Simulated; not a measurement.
## Strength of the C–Ge bond: GeH2(CH3)I → GeH2I + CH3

Species: GeH2(CH3)I, singlet; GeH2I `[GeH2][I]`, doublet; CH3 (methyl radical) `[CH3]`, doublet. 

Shapes, held fixed at every level: PBE0-D4/def2-TZVP. Programs: an electronic-structure code. The zero-point and thermal change to 298 K, harmonic and unscaled (PBE0-D4/def2-TZVP), is -17.2 kJ/mol.

```
                level                   kind  ΔH(298 K) (kJ/mol)  less CCSD(T)/def2-TZVPP core time (sum over the molecules)
    PBE-D4/def2-TZVPP                    GGA              +317.8                    -11.8                               12 s
 r2SCAN-D4/def2-TZVPP               meta-GGA              +301.9                    -27.7                               24 s
  B3LYP-D4/def2-TZVPP          global hybrid              +307.5                    -22.1                               19 s
r2SCAN0-D4/def2-TZVPP          global hybrid              +302.5                    -27.1                               27 s
    B2PLYP/def2-TZVPP          double hybrid              +314.6                    -15.0                               27 s
      CCSD/def2-TZVPP  coupled cluster or CI              +321.1                     -8.5                                  –
   CCSD(T)/def2-TZVPP  coupled cluster or CI              +329.6                      0.0                            5.5 min
```

The highest level, CCSD(T)/def2-TZVPP, gives ΔH(298 K) = +329.6 kJ/mol; the levels span +301.9 to +329.6. The column of differences is taken from that level and isn't an error. No measured value is set beside it here. Open shells run unrestricted unless RO is named. For atoms past krypton def2 sets carry core potentials with scalar relativity. Relativity is left out for Ge unless named. Correlated rows may include outer-core shells of Ge, I, which these sets cover unevenly. Core time is wall time times threads, on shared x86 and Arm servers, and rough.

Run times: 21 timed runs behind this (inputs of 4 to 8 atoms) took 0.45 to 53 s of wall time each (median 2.1 s), on 2 to 4 threads of Intel Xeon 6975P-C (where recorded). Of these: PBE-D4/def2-TZVPP single point (3 runs), 0.45 to 2.4 s each; r2SCAN0-D4/def2-TZVPP single point (3 runs), 0.85 to 6.5 s each; B3LYP-D4/def2-TZVPP single point (3 runs), 0.45 to 3.3 s each; PBE0-D4/def2-TZVP vibrational analysis (3 runs), 3.1 to 53 s each. This isn't a like-for-like benchmark. Some hosts were shared, so the times are rough. The program was a development build.
